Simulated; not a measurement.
Coulomb parameter of the 6d shell of the hassium ion Hs2+ in the model configuration [Rn] 5f14 6d5 7s1, as a second difference U = [E(n + 0.5) + E(n - 0.5) - 2 E(n)] / (0.5)^2 with all orbitals relaxed. "Bare": the charge of the atom changes with n. "Screened": the 7s shell takes up the change at fixed total charge, which measures U(6d,6d) + U(7s,7s) - 2 U(6d,7s). All-electron calculation, scalar-relativistic Kohn-Sham, r2SCAN, spin-unpolarised, spherical densities, finite nucleus; meta-GGA in the generalised Kohn-Sham scheme; Fermi nuclear charge, rms radius 5.97 fm (estimated from 0.836 A^(1/3) + 0.57 fm). Program: a radial shooting solver on a logarithmic mesh with Libxc functionals.

case                   configuration  E - E(n) (eV)
start              [Rn] 5f14 6d5 7s1          0.000
bare +0.5        [Rn] 5f14 6d5.5 7s1        -10.265
bare -0.5        [Rn] 5f14 6d4.5 7s1         12.895
screened +0.5  [Rn] 5f14 6d5.5 7s0.5          0.341
screened -0.5  [Rn] 5f14 6d4.5 7s1.5         -0.275

U(bare) = 10.520 eV, U(screened by 7s) = 0.265 eV, against the Slater integral F0(6d,6d) = 13.085 eV with frozen orbitals.

Time and hardware: 5 timed runs behind this needed 0.17 to 0.19 s of wall time each (median 0.17 s), on one thread (processor not recorded).
